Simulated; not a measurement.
Nudged elastic band run: ClGe$_{3}$H$_{9}$

input.yaml

```yaml
crystal:
  periodic: [false, false, false]
  atoms:
    - { symbol: Ge, position_ang: [-0.063098, 0.057454, -0.052217] }
    - { symbol: H, position_ang: [-0.016636, -0.04167, 1.51186] }
    - { symbol: Ge, position_ang: [2.228057, 0.160942, -0.899657] }
    - { symbol: H, position_ang: [2.812556, -1.266751, -1.040275] }
    - { symbol: H, position_ang: [2.234737, 0.847954, -2.292358] }
    - { symbol: H, position_ang: [3.122581, 0.985148, 0.064961] }
    - { symbol: H, position_ang: [-0.81775, 1.383982, -0.355571] }
    - { symbol: Ge, position_ang: [-1.31219, -1.860714, -0.912199] }
    - { symbol: H, position_ang: [-2.469514, -2.230918, 0.055618] }
    - { symbol: H, position_ang: [-1.918827, -1.50118, -2.296523] }
    - { symbol: H, position_ang: [-0.376308, -3.084896, -1.076317] }
    - { symbol: Cl, position_ang: [1.536923, -2.755511, 1.912931] }
    - { symbol: H, position_ang: [0.894768, -1.63184, 2.072948] }
basis:
  gaussian: { orbitals: def2-SVP }
hamiltonian:
  xc: pbe
neb:
  order_check: false
  images: 5
  f_tol: 0.05
  max_iterations: 60
  final_atoms:
    - { symbol: Ge, position_ang: [0.3509863, -0.71625748, -0.17530234] }
    - { symbol: H, position_ang: [-0.14067715, 0.39658094, 4.06529577] }
    - { symbol: Ge, position_ang: [2.36793849, -0.03335075, -1.3812372] }
    - { symbol: H, position_ang: [3.0746085, -1.29051392, -1.94784964] }
    - { symbol: H, position_ang: [1.98947462, 0.90962781, -2.55569065] }
    - { symbol: H, position_ang: [3.32674425, 0.70853893, -0.41654313] }
    - { symbol: H, position_ang: [-0.35275252, 0.49540884, 0.50646661] }
    - { symbol: Ge, position_ang: [-1.23790984, -2.09601283, -1.42448481] }
    - { symbol: H, position_ang: [-2.38020988, -2.56057639, -0.48424437] }
    - { symbol: H, position_ang: [-1.84022582, -1.27679639, -2.6008604] }
    - { symbol: H, position_ang: [-0.49982887, -3.3356429, -1.9948788] }
    - { symbol: Cl, position_ang: [1.05729821, -1.98556829, 1.49693081] }
    - { symbol: H, position_ang: [0.13985271, -0.15343755, 3.60559915] }
  initial_path:
    images:
      - { positions_ang: [[-0.063098, 0.057454, -0.052217], [-0.016636, -0.04167, 1.51186], [2.228057, 0.160942, -0.899657], [2.812556, -1.266751, -1.040275], [2.234737, 0.847954, -2.292358], [3.122581, 0.985148, 0.064961], [-0.81775, 1.383982, -0.355571], [-1.31219, -1.860714, -0.912199], [-2.469514, -2.230918, 0.055618], [-1.918827, -1.50118, -2.296523], [-0.376308, -3.084896, -1.076317], [1.536923, -2.755511, 1.912931], [0.894768, -1.63184, 2.072948]] }
      - { positions_ang: [[-0.04066415, 0.03799299, -0.03138718], [-0.00822239, -0.03503908, 1.64462432], [2.24054644, 0.10669158, -0.86451336], [2.78981656, -1.33213864, -1.02364331], [2.26756782, 0.81513465, -2.24431339], [3.14218542, 0.89257219, 0.12187377], [-0.78568611, 1.34684133, -0.40048205], [-1.2536049, -1.88901073, -0.87735772], [-2.25782463, -2.37734062, 0.16086708], [-2.01205408, -1.50773756, -2.14888866], [-0.28906404, -3.02472791, -1.20757949], [1.33604761, -2.57480521, 1.5347838], [0.72625544, -1.39643299, 2.0292172]] }
      - { positions_ang: [[-0.01823031, 0.01853199, -0.01055737], [0.00019122, -0.02840817, 1.77738864], [2.25303588, 0.05244117, -0.82936973], [2.76707712, -1.39752628, -1.00701161], [2.30039865, 0.78231529, -2.19626879], [3.16178984, 0.79999638, 0.17878653], [-0.75362222, 1.30970066, -0.4453931], [-1.19501979, -1.91730745, -0.84251645], [-2.04613525, -2.52376325, 0.26611616], [-2.10528117, -1.51429512, -2.00125433], [-0.20182008, -2.96455981, -1.33884198], [1.13517223, -2.39409942, 1.1566366], [0.55774288, -1.16102599, 1.98548641]] }
      - { positions_ang: [[0.00420354, -0.00092902, 0.01027245], [0.00860483, -0.02177725, 1.91015297], [2.26552532, -0.00180925, -0.79422609], [2.74433768, -1.46291392, -0.99037992], [2.33322947, 0.74949594, -2.14822418], [3.18139426, 0.70742057, 0.2356993], [-0.72155833, 1.27255999, -0.49030414], [-1.13643469, -1.94560418, -0.80767517], [-1.83444588, -2.67018587, 0.37136524], [-2.19850825, -1.52085268, -1.85361999], [-0.11457612, -2.90439172, -1.47010447], [0.93429684, -2.21339362, 0.7784894], [0.38923031, -0.92561898, 1.94175561]] }
      - { positions_ang: [[0.11979779, -0.23937184, -0.05158582], [-0.04115583, 0.11767548, 2.6285339], [2.29966305, -0.01232308, -0.98989646], [2.85442796, -1.40544726, -1.30953649], [2.21864452, 0.80287323, -2.28404634], [3.22984426, 0.70779336, 0.01828516], [-0.59862306, 1.01350961, -0.15804723], [-1.17025974, -1.9957404, -1.01327838], [-2.01636721, -2.63364938, 0.08616204], [-2.07908077, -1.43950058, -2.10270013], [-0.2429937, -3.04814212, -1.64502925], [0.9752973, -2.13745184, 1.01796987], [0.30610445, -0.66822517, 2.49637013]] }
      - { positions_ang: [[0.23539204, -0.47781466, -0.11344408], [-0.09091649, 0.25712821, 3.34691484], [2.33380077, -0.02283692, -1.18556683], [2.96451823, -1.34798059, -1.62869307], [2.10405957, 0.85625052, -2.4198685], [3.27829425, 0.70816614, -0.19912898], [-0.47568779, 0.75445922, 0.17420969], [-1.20408479, -2.04587661, -1.2188816], [-2.19828855, -2.59711288, -0.19904116], [-1.9596533, -1.35814849, -2.35178026], [-0.37141129, -3.19189251, -1.81995403], [1.01629775, -2.06151007, 1.25745034], [0.22297858, -0.41083136, 3.05098464]] }
      - { positions_ang: [[0.3509863, -0.71625748, -0.17530234], [-0.14067715, 0.39658094, 4.06529577], [2.36793849, -0.03335075, -1.3812372], [3.0746085, -1.29051392, -1.94784964], [1.98947462, 0.90962781, -2.55569065], [3.32674425, 0.70853893, -0.41654313], [-0.35275252, 0.49540884, 0.50646661], [-1.23790984, -2.09601283, -1.42448481], [-2.38020988, -2.56057639, -0.48424437], [-1.84022582, -1.27679639, -2.6008604], [-0.49982887, -3.3356429, -1.9948788], [1.05729821, -1.98556829, 1.49693081], [0.13985271, -0.15343755, 3.60559915]] }
```

Launched with:

```bash
$ dft run input.yaml --threads 4 --pin off --max-ram 5120MiB --backend cpu --events-out ev --progress --plain --runs-dir out
```

Output, in part (warnings, iteration lines, the closing report on the highest movable image, with atoms numbered from 0):

```
NEB end point (image 0): max|allowed force component| = 2.646e-2 eV/Å (the criterion of neb.relax_end_points is 1.000e-2)
NEB end point (image 6): max|allowed force component| = 2.597e-2 eV/Å (the criterion of neb.relax_end_points is 1.000e-2)
NEB iter   1: max|band force component| = 3.148e0 eV/Å  barrier→ = 2.8404 eV  barrier← = 3.2787 eV  Δτ_max = 0.2000 Å  (179 SCF iters)
NEB iter   2: max|band force component| = 2.049e0 eV/Å  barrier→ = 2.2424 eV  barrier← = 2.6807 eV  Δτ_max = 0.2000 Å  (149 SCF iters)
NEB iter   3: max|band force component| = 1.190e0 eV/Å  barrier→ = 1.5477 eV  barrier← = 1.9860 eV  Δτ_max = 0.2000 Å  (140 SCF iters)
NEB iter   4: max|band force component| = 1.825e0 eV/Å  barrier→ = 1.1419 eV  barrier← = 1.5802 eV  Δτ_max = 0.1022 Å  (135 SCF iters)
NEB iter   5: max|band force component| = 9.814e-1 eV/Å  barrier→ = 1.1961 eV  barrier← = 1.6344 eV  Δτ_max = 0.1025 Å  (132 SCF iters)
NEB iter   6: max|band force component| = 1.048e0 eV/Å  barrier→ = 1.0919 eV  barrier← = 1.5302 eV  CI = image 2  Δτ_max = 0.2000 Å  (132 SCF iters)
NEB iter   7: max|band force component| = 1.930e0 eV/Å  barrier→ = 1.2774 eV  barrier← = 1.7157 eV  CI = image 2  Δτ_max = 0.0994 Å  (132 SCF iters)
NEB iter   8: max|band force component| = 1.459e0 eV/Å  barrier→ = 1.3418 eV  barrier← = 1.7800 eV  CI = image 2  Δτ_max = 0.1437 Å  (128 SCF iters)
NEB iter   9: max|band force component| = 2.844e-1 eV/Å  barrier→ = 1.3293 eV  barrier← = 1.7676 eV  CI = image 2  Δτ_max = 0.1894 Å  (134 SCF iters)
NEB iter  10: max|band force component| = 6.610e-1 eV/Å  barrier→ = 1.3254 eV  barrier← = 1.7637 eV  CI = image 2  Δτ_max = 0.0998 Å  (131 SCF iters)
NEB iter  11: max|band force component| = 5.746e-1 eV/Å  barrier→ = 1.3179 eV  barrier← = 1.7562 eV  CI = image 2  Δτ_max = 0.0977 Å  (133 SCF iters)
NEB iter  12: max|band force component| = 1.394e-1 eV/Å  barrier→ = 1.3152 eV  barrier← = 1.7534 eV  CI = image 2  Δτ_max = 0.0702 Å  (133 SCF iters)
NEB iter  13: max|band force component| = 1.051e-1 eV/Å  barrier→ = 1.3130 eV  barrier← = 1.7513 eV  CI = image 2  Δτ_max = 0.0734 Å  (128 SCF iters)
NEB iter  14: max|band force component| = 1.076e-1 eV/Å  barrier→ = 1.3111 eV  barrier← = 1.7493 eV  CI = image 2  Δτ_max = 0.0371 Å  (128 SCF iters)
NEB iter  15: max|band force component| = 6.690e-2 eV/Å  barrier→ = 1.3102 eV  barrier← = 1.7485 eV  CI = image 2  Δτ_max = 0.0371 Å  (129 SCF iters)
NEB iter  16: max|band force component| = 4.453e-2 eV/Å  barrier→ = 1.3098 eV  barrier← = 1.7480 eV  CI = image 2  Δτ_max = 0.0000 Å  (262 SCF iters)
Total energy: -182166.07448447 eV, -6694.4797607043 hartree
Atom 0 at     0.121161    -0.259656    -0.198623 Å, force    -0.029306    -0.001287     0.011133 eV/Å
Atom 1 at    -0.121872     0.095037     1.677177 Å, force     0.021690    -0.026598     0.012221 eV/Å
Atom 2 at     2.450745     0.068463    -0.858113 Å, force     0.000250     0.007007     0.001355 eV/Å
Atom 3 at     2.980471    -1.265913    -1.425553 Å, force    -0.008741     0.003100     0.003178 eV/Å
Atom 4 at     2.533443     1.192092    -1.934138 Å, force     0.001505    -0.000727    -0.000638 eV/Å
Atom 5 at     3.239668     0.503284     0.397928 Å, force    -0.001725    -0.000579    -0.002193 eV/Å
Atom 6 at    -0.671870     1.110678    -0.175023 Å, force     0.019914    -0.000498    -0.010605 eV/Å
Atom 7 at    -1.337945    -2.100202    -0.869229 Å, force     0.017972    -0.004247    -0.007732 eV/Å
Atom 8 at    -2.088816    -2.592224     0.388117 Å, force    -0.004266     0.000773     0.004753 eV/Å
Atom 9 at    -2.367120    -1.595744    -1.923378 Å, force    -0.003446     0.000749    -0.006800 eV/Å
Atom 10 at    -0.449392    -3.211205    -1.468603 Å, force    -0.003071    -0.003496     0.001572 eV/Å
Atom 11 at     1.248852    -2.227249     1.322424 Å, force    -0.001870     0.004606    -0.001943 eV/Å
Atom 12 at     0.317972    -0.655359     1.760217 Å, force    -0.008908     0.021196    -0.004299 eV/Å
Dipole moment:    -0.256407     0.450359    -0.361942 e Å
```

The run converged. Neighbouring images differ by up to 1.3 eV, so the band resolves the path poorly. A vibrational analysis at the climbing image gives one clearly imaginary mode, 769i cm⁻¹: a first-order saddle point. The orbitals stay closed-shell, which can raise the energy where a bond breaks towards radicals; this wasn't checked here.

Final band (atoms are numbered from 1 in the order of the input):

```tsv
image	path coordinate (Å)	energy (kJ/mol)	Ge1–H2 (Å)	Cl12–H13 (Å)	Ge1–Cl12 (Å)
0	0.00	0.0	1.57	1.30	3.79
1	1.38	1.3	1.57	1.31	3.58
2	2.76	126.4	1.92	1.88	2.73
3	3.87	29.1	2.67	2.25	2.32
4	4.98	-25.9	3.36	2.54	2.24
5	6.09	-40.1	3.87	2.83	2.22
6	7.20	-42.3	4.41	2.94	2.22
```

The run took 3 min on 4 threads of Arm Neoverse V2 (shared host), peak memory 0.29 GiB.
